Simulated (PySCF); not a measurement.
## Highest orbital energy against ionisation energy along the 6p block

Calculated with PySCF 2.14, no spin-orbit coupling. Each cell gives −ε(HOMO) / ΔSCF in eV; NIST values include spin-orbit coupling, (s) semi-empirical, (t) theoretical.

```csv
species,UHF,LDA,PBE,PBE0,r2SCAN,NIST (lowest levels)
"Tl⁺ (def2-QZVPPD with the def2 core potential (60 electrons), ECP)",18.720 / 18.363,16.669 / 20.974,16.268 / 20.506,17.129 / 20.189,16.478 / 20.321,20.428
"Pb⁺ (def2-QZVPPD with the def2 core potential (60 electrons), ECP)",13.482 / 13.211,10.325 / 13.918,10.220 / 13.709,11.186 / 13.738,10.527 / 13.810,15.032
"Bi⁺ (def2-QZVPPD with the def2 core potential (60 electrons), ECP)",15.673 / 15.308,12.110 / 15.978,12.004 / 15.761,13.086 / 15.821,12.372 / 15.912,16.703
"Po⁺ (def2-QZVPPD with the def2 core potential (60 electrons), ECP)",17.906 / 17.464,13.899 / 18.034,13.803 / 17.826,15.009 / 17.930,14.255 / 18.063,19.3 ± 1.7 (s)
"At⁺ (def2-QZVPPD with the def2 core potential (60 electrons), ECP)",17.303 / 16.644,13.957 / 18.065,13.754 / 17.723,14.886 / 17.724,14.011 / 17.674,17.88 ± 0.02 (s)
"Rn⁺ (def2-QZVPPD with the def2 core potential (60 electrons), ECP)",19.573 / 18.832,15.800 / 20.160,15.601 / 19.817,16.850 / 19.856,15.916 / 19.812,18.99 ± 0.06 (t)
```

Task: How far is −ε(HOMO) from ΔSCF on average for each method, and why?

Result: UHF 0.47 eV; LDA -4.06 eV; PBE -3.95 eV; PBE0 -2.85 eV; r2SCAN -3.67 eV. Hartree-Fock orbital energies lack relaxation and so exceed the ΔSCF value; semilocal functionals have convex E(N) from self-interaction, so their HOMO lies far too high; exact exchange moves hybrids part of the way back.

Time and hardware: 5 of the runs behind this (PySCF) took 0.61 to 4.6 s of wall time each (median 1.5 s), on one thread of Arm Neoverse V2. The hosts were shared, so the times are rough. Work shared with other runs, such as the integrals, isn't counted.
